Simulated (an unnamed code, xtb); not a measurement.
Relative energy of two isomers of C6H4FNSe

Structure I: `C#Cc1[se]c(F)nc1C`, a singlet. Structure II: `C=C1C=C[C@](F)(C#N)[Se]1`, a singlet. Both are isolated molecules in the gas phase, relaxed with PBE0-D3(BJ)/def2-SVP.

I (Å):

```xyz
13

C    -3.1232   -1.1979    0.4972
C    -1.9658   -1.0172    0.1738
C    -0.6248   -0.8239   -0.2124
C     1.6890   -0.8414   -1.1379
C     0.2423    0.1746    0.1831
C    -0.1098    1.2688    1.1295
F     2.8244   -1.0650   -1.7522
N     1.5090    0.1399   -0.3431
Se    0.2390   -1.9914   -1.4155
H    -4.1462   -1.3524    0.7866
H     0.5619    1.2451    2.0015
H    -1.1476    1.1794    1.4730
H     0.0260    2.2473    0.6434
```

II (Å):

```xyz
13

C    -1.3886    1.5974    1.4653
C    -0.3244    0.8672    1.1058
C    -0.1352    0.2279   -0.1896
C     0.9938   -0.4631   -0.3855
C     1.9968   -0.4981    0.7322
C     2.3120   -1.8686    1.1506
F     3.1660    0.1009    0.3415
N     2.5610   -2.9546    1.4636
Se    1.1645    0.4844    2.2332
H    -1.4765    2.0654    2.4477
H    -2.2127    1.7403    0.7613
H    -0.9049    0.3326   -0.9588
H     1.2520   -0.9782   -1.3135
```

Task: Estimate E(II) − E(I) at the level CCSD(T)/def2-SVP + ΔMP2/def2-TZVPP.

Result: Calculated at CCSD(T)/def2-SVP + ΔMP2/def2-TZVPP: E(II) − E(I) = −45.6 kJ/mol, so structure II lies lower.

Level by level:

| level | geometry | E(II) − E(I) (kJ/mol) | departure from the last row (kJ/mol) | job, with rough time for the two |
| --- | --- | --- | --- | --- |
| GFN2-xTB | GFN2-xTB | +63.0 | +108.6 | optimisation |
| HF/STO-3G | GFN2-xTB | −52.9 | −7.3 | single point, 0.64 s |
| r2SCAN-D4/def2-SVP | GFN2-xTB | −9.3 | +36.4 | single point, 4.9 s |
| PBE0-D3(BJ)/def2-SVP | PBE0-D3(BJ)/def2-SVP | −12.8 | +32.9 | optimisation, 2 min |
| HF/def2-SVP | PBE0-D3(BJ)/def2-SVP | −52.2 | −6.6 | part of the CCSD(T) run |
| MP2/def2-SVP | PBE0-D3(BJ)/def2-SVP | −28.3 | +17.3 | part of the CCSD(T) run |
| CCSD(T)/def2-SVP | PBE0-D3(BJ)/def2-SVP | −44.6 | +1.1 | single point |
| CCSD(T)/def2-SVP + ΔMP2/def2-TZVPP | PBE0-D3(BJ)/def2-SVP | −45.6 |  | single point, 2.9 min |

As drawn, II has 2 C=C, 1 C–C, 1 C≡N, 2 C–Se in place of 1 C≡C, 2 C∷Se, 2 C∷N, 1 C∷C (∷ is an aromatic bond). Structure I has a 5-membered ring (with an aromatic ring), II a 5-membered ring.

GFN2-xTB puts the two in the other order. The largest departure from CCSD(T)/def2-SVP + ΔMP2/def2-TZVPP is that of GFN2-xTB, 108.6 kJ/mol. The last row adds to CCSD(T) the change of the MP2 difference between the two basis sets, here −1.1 kJ/mol.

With thermal terms from frequencies at re-optimised GFN2-xTB minima (ideal gas, soft modes damped towards free rotors, one conformer each, 298.15 K, 1 atm): on the last row, ΔE + ΔZPE = −46.0, ΔH = −47.2, ΔG = −44.0 kJ/mol.

The correlated steps freeze 17 core orbitals; the filled d shell of Se is correlated, in a basis made for valence electrons. Mirror images aren't counted in ΔG. Codes used: unnamed code, xtb 6.7.1; the last row on 4 threads of Arm Neoverse V2 on a shared host.
